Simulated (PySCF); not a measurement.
A side-by-side comparison of computed properties.

First species: C4H3NO2S.
SMILES: `O=[N+]([O-])C1=CC=CS1`

Second species: Si(CCH)2H2, C4H4Si.
SMILES: `[H][Si]([H])(C#C)C#C`

Levels: CAM-B3LYP/def2-SVPD for dipole moment, HOMO energy, LUMO energy, HOMO–LUMO gap, static isotropic polarisability and electronic spatial extent ⟨r²⟩ about the centre of nuclear charge; TDDFT CAM-B3LYP/def2-SVPD for lowest singlet excitation; PBE0-D3(BJ)/def2-SVP for rotational constant A and rotational constant C. Geometries: PBE0-D3(BJ)/def2-SVP. Each structure is a single optimised conformer of the isolated species, non-relativistic unless stated; the electronic structure was computed with PySCF and density fitting.

The conformers computed, where there is a choice (atom-mapped SMILES and torsion angles):
- `[O:1]=[N+:2]([O-:3])[c:4]1[cH:5][cH:6][cH:7][s:8]1`: O1–N2–C4–C5 -179°

Values for the first species:

- Dipole moment: 4.96 D
- HOMO energy: -9.18 eV
- LUMO energy: -1.79 eV
- HOMO–LUMO gap: 7.39 eV
- Lowest singlet excitation: 4.10 eV
- Static isotropic polarisability: 80.8 au
- Electronic spatial extent ⟨r²⟩ about the centre of nuclear charge: 994 bohr²
- Rotational constant A: 3.834 GHz
- Rotational constant C: 1.093 GHz

Task: Estimate the same properties for the second species, and the change in each.

Result: 
| property | first | second | second less first |
| --- | --- | --- | --- |
| dipole moment | 4.96 D | 0.56 D | -4.40 D |
| HOMO energy | -9.18 eV | -9.55 eV | -0.37 eV |
| LUMO energy | -1.79 eV | 0.63 eV | +2.42 eV |
| HOMO–LUMO gap | 7.39 eV | 10.18 eV | +2.79 eV |
| lowest singlet excitation | 4.10 eV | 5.94 eV | +1.84 eV |
| static isotropic polarisability | 80.8 au | 69.6 au | -11.2 au |
| electronic spatial extent ⟨r²⟩ about the centre of nuclear charge | 994 bohr² | 643 bohr² | -351 bohr² |
| rotational constant A | 3.834 GHz | 9.401 GHz | +5.567 GHz |
| rotational constant C | 1.093 GHz | 1.818 GHz | +0.725 GHz |

On the first: In atomic units the dipole is 1.95 e·bohr (1 au = 2.5417 D). S1 lies 3.29 eV below the HOMO–LUMO gap; its leading configuration is HOMO−2→LUMO, weight 0.89.

On the second: The polarisability is 10.31 Å³ as a volume (1 au = 0.148185 Å³), or 1.66 au for each of the 42 electrons. No computed singlet falls in the visible range (750 to 380 nm, 1.65 to 3.26 eV); S1 lies 2.68 eV above its blue end.

Wall time of the runs with 9 to 11 atoms in the input: TDDFT CAM-B3LYP/def2-SVPD (2 runs), 44 to 47 s each; PBE0-D3(BJ)/def2-SVP geometry optimisation (2 runs), 50 to 94 s each. They ran on one thread of Arm Neoverse V1 or Intel Xeon at 2.5 GHz. Each time covers all that its run computed. The hosts were shared, so the times are rough.
